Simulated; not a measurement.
Results of a calculation; reference values are marked as such.
All-electron atom: the rutherfordium ion Rf4+ in [Rn] 5f14.

Level of theory: scalar-relativistic Kohn-Sham, BLYP, spin-polarised, spherical densities, finite nucleus; Fermi nuclear charge, rms radius 5.95 fm (estimated from 0.836 A^(1/3) + 0.57 fm) (a radial shooting solver on a logarithmic mesh with Libxc functionals).

Energy parts (eV):
| part | energy |
|---|---|
| total | -1046538.32 |
| kinetic | 1308943.94 |
| electron-nucleus | -2717210.34 |
| Hartree | 377861.91 |
| exchange-correlation | -16133.83 |

Orbitals (lengths in bohr, moments of r in powers of bohr; <r^-3> diverges for s and p1/2; r(max) is where P^2 peaks):
orbital  occ.  eigenvalue (eV)    r(max)  <r^-3>
1s          2        -157696.0  0.006353       -
2s          2        -31020.70   0.03947       -
2p          6        -24453.69   0.03521   81680
3s          2        -8157.341    0.1129       -
3p          6        -6382.655    0.1190   20820
3d         10        -5128.645   0.09803    2028
4s          2        -2250.750    0.2503       -
4p          6        -1674.315    0.2739    5831
4d         10        -1196.396    0.2764   529.8
4f         14        -725.7182    0.2349   123.3
5s          2        -562.4186    0.5050       -
5p          6        -375.1225    0.5694    1559
5d         10        -208.1278    0.6317   120.5
5f         14         -56.0340    0.7413   16.51
6s          2        -115.7738     1.045       -
6p          6         -71.3375     1.275   251.0
6d          0         -36.1135     1.746   10.71
7s          0         -36.4742     2.414       -
7p          0         -26.5872     3.039   49.74

The highest occupied level is 5f at -56.034 eV. For comparison, the ionisation energy in NIST's Atomic Spectra Database is 64 eV (theoretical). In exact Kohn-Sham theory the highest level is minus the ionisation energy, but local and semilocal functionals leave it too shallow, through self-interaction and a potential that decays too fast; potentials with the right tail come closer. Summed over all electrons, <r^2> = 42.85 bohr^2, which gives a Langevin (diamagnetic) susceptibility term of -33.9 x 10^-6 cm^3/mol.

Beside tabulated values, note that scalar-relativistic runs lack spin-orbit coupling.

The run behind this took 0.29 s (wall time) on one thread (processor not recorded).
